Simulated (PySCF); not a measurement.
Compound: C₄H₃FGeN₂.
SMILES: `N#[C][GeH2]/[CH]=C(/F)C#N`

Torsions of this conformer, `[N:1]#[C:2][GeH2:3]/[CH:4]=[C:5](/[F:6])[C:7]#[N:8]`: C2–Ge3–C4–C5 105°.

The closed-shell ground state was solved at several levels (PySCF, density fitting, gas phase). Geometry: GFN2-xTB, one conformer, isolated molecule. Relativistic effects, spin–orbit coupling among them, are left out although an element past zinc is present.

```
              level  basis functions  total energy (Eh)  HOMO (eV)  LUMO (eV)  gap (eV)  dipole (D)
      PBE0/pcSseg-1              175         -2439.5819      -8.94      -2.49      6.45        3.99
CAM-B3LYP/def2-SVPD              205         -2439.9541     -10.29      -1.43      8.86        4.11
```

(1) What might B3LYP/pcJ-1 (pcSseg-1 on Ge) (260 basis functions) give for the same quantities?

(2) Over all these levels, which gives the widest orbital gap and which the narrowest?

(3) How far do the dipole and the HOMO energy spread over the levels?

Results:

(1) Total energy -2440.3489 Eh, HOMO -8.69 eV, LUMO -2.68 eV, gap 6.01 eV, dipole 3.99 D.

(2) CAM-B3LYP/def2-SVPD (range-separated hybrid) has the widest, 8.86 eV, and B3LYP/pcJ-1 (pcSseg-1 on Ge) (global hybrid, 20 % exact exchange) the narrowest, 6.01 eV. Functional and basis both differ between the two, so the spread mixes both effects.

(3) The dipole runs from 3.99 to 4.11 D (mean 4.03 D) and the HOMO from -10.29 to -8.69 eV.

Timing: 3 timed runs behind this (inputs of 11 atoms) took 43 s to 2.4 min of wall time each, on one thread of Arm Neoverse N1. Among them: PBE0/pcSseg-1 NMR shielding, 43 s; TDDFT CAM-B3LYP/def2-SVPD, 92 s. Each time covers all that its run computed. The hosts were shared with other jobs.
